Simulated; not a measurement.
Ce I, configuration [Xe] 4f1 5d1 6s2. All-electron calculation, scalar-relativistic Kohn-Sham, PBE, spin-unpolarised, spherical densities, point nucleus. Program: a radial shooting solver on a logarithmic mesh with Libxc functionals.

Normalised radial functions P(r) = r R(r), r in bohr:

r	4p	4d	5p
0.001178	0.0024	0.0000	0.0009
0.001609	0.0041	0.0000	0.0016
0.00218	0.0070	0.0000	0.0027
0.002979	0.0120	0.0001	0.0046
0.004037	0.0202	0.0003	0.0077
0.005515	0.0344	0.0006	0.0131
0.007475	0.0571	0.0014	0.0218
0.01021	0.0946	0.0032	0.0361
0.01384	0.1507	0.0073	0.0575
0.01891	0.2339	0.0166	0.0893
0.02562	0.3396	0.0357	0.1295
0.03501	0.4578	0.0752	0.1743
0.04744	0.5394	0.1472	0.2049
0.06481	0.5087	0.2713	0.1918
0.08784	0.2793	0.4440	0.1022
0.12	-0.1753	0.6352	-0.0727
0.1626	-0.6536	0.7276	-0.2516
0.2222	-0.7875	0.5599	-0.2862
0.3011	-0.2679	0.0463	-0.0609
0.4114	0.7079	-0.6885	0.3110
0.5575	1.3689	-1.2139	0.4487
0.7556	1.2607	-1.2277	0.1191
1.032	0.6704	-0.8091	-0.4820
1.399	0.2128	-0.3589	-0.8546
1.911	0.0347	-0.0967	-0.7804
2.59	0.0027	-0.0151	-0.4493
3.539	0.0001	-0.0011	-0.1627
4.796	0.0000	0.0000	-0.0371
6.552	0.0000	0.0000	-0.0042
8.88	0.0000	0.0000	-0.0002
12.13	0.0000	0.0000	0.0000

4p: eigenvalue -211.06 eV, 2 radial nodes at r = 0.108, 0.330 bohr, <r> = 0.675 bohr, 90 % of the charge inside 0.981 bohr. 4d: eigenvalue -110.48 eV, 1 radial node at r = 0.308 bohr, <r> = 0.744 bohr, 90 % of the charge inside 1.12 bohr. 5p: eigenvalue -23.225 eV, 3 radial nodes at r = 0.107, 0.317, 0.806 bohr, <r> = 1.76 bohr, 90 % of the charge inside 2.57 bohr.

The run behind this needed 0.15 s on one thread (processor not recorded).
